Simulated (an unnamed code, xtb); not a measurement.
One start relaxed at several levels (xtb for GFN2-xTB, else the unnamed code in def2-TZVP; the unnamed code runs restricted): Ga2H2Cl4, drawn as HCl2Ga–GaCl2H with terminal hydrogens (intended: bonds 4 Cl–Ga, 1 Ga–Ga, 2 Ga–H), flat 2D drawing taken as the geometry.

```xyz
8

Ga    -0.0590     0.8220    -0.7545
Ga     0.0589    -0.8209     0.7535
H      0.1427    -1.9891     1.8258
Cl    -2.1795     1.2067    -0.1696
Cl     2.0616     0.4372    -1.3394
H     -0.1425     1.9858    -1.8228
Cl    -2.0616    -0.4361     1.3383
Cl     2.1794    -1.2056     0.1686
```
Charge 0, spin multiplicity 1.

The start has about D2h symmetry, which a relaxation tends to keep; saddle points are then followed down their imaginary modes, and whether a run stops on one can hang on numerical noise. Bonds are judged by distance (1.2 times the sum of covalent radii, 1.32 for bridging hydrogen, 1.5 where pieces are held stiffly; atoms across a flat four-ring of two O, N, S or halogen bridges, and doubly bridged s-block atoms, are not joined).

```json
[
 {"level": "GFN2-xTB", "first stationary point": "saddle of order 2 or more (24i, 24i, 18i, 13i cm⁻¹; values under 20i may be noise)", "lowering from it (kcal/mol)": "40.6", "final structure": "lost Ga–Ga; formed Ga–Cl, Ga–Cl (bonds: 6 Cl–Ga, 2 Ga–H)", "point group": "C2h", "Cl–Ga bonds (Å)": "2.066 to 2.298", "Cl–H bonds (Å)": "-", "Ga–H bonds (Å)": "1.541", "lowest mode (cm⁻¹)": "33", "rough cost (core-s, shared machine)": "-"},
 {"level": "PBE", "first stationary point": "first-order saddle, 152i cm⁻¹ (smaller imaginary values count as noise)", "lowering from it (kcal/mol)": "2.2", "final structure": "complex of Cl2GaH + ClGa + ClH (closest contact H···Cl 2.1 Å), Cl.[Cl][GaH][Cl].[Cl][Ga]", "point group": "Cs", "Cl–Ga bonds (Å)": "2.143 to 2.328", "Cl–H bonds (Å)": "1.328", "Ga–H bonds (Å)": "1.553", "lowest mode (cm⁻¹)": "3i", "rough cost (core-s, shared machine)": "900"},
 {"level": "PBE0", "first stationary point": "first-order saddle, 259i cm⁻¹ (smaller imaginary values count as noise)", "lowering from it (kcal/mol)": "4.6", "final structure": "complex of Cl2GaH + ClGa + ClH (closest contact H···Cl 2.3 Å), Cl.[Cl][GaH][Cl].[Cl][Ga]", "point group": "Cs", "Cl–Ga bonds (Å)": "2.126 to 2.281", "Cl–H bonds (Å)": "1.299", "Ga–H bonds (Å)": "1.544", "lowest mode (cm⁻¹)": "3i", "rough cost (core-s, shared machine)": "3000"}
]
```

GFN2-xTB: Another start of this set ends 0.25 kcal/mol lower at this level (same bonds; that end against this one: another conformation or arrangement; C2v).
PBE: Another start of this set ends 37.3 kcal/mol lower at this level (bonds 6 Cl–Ga, 2 Ga–H; C2v).
PBE, PBE0: At the end point: Distances between the pieces and their soft modes are only loosely converged.
PBE0: Another start of this set ends 43.6 kcal/mol lower at this level (bonds 6 Cl–Ga, 2 Ga–H; C2v).
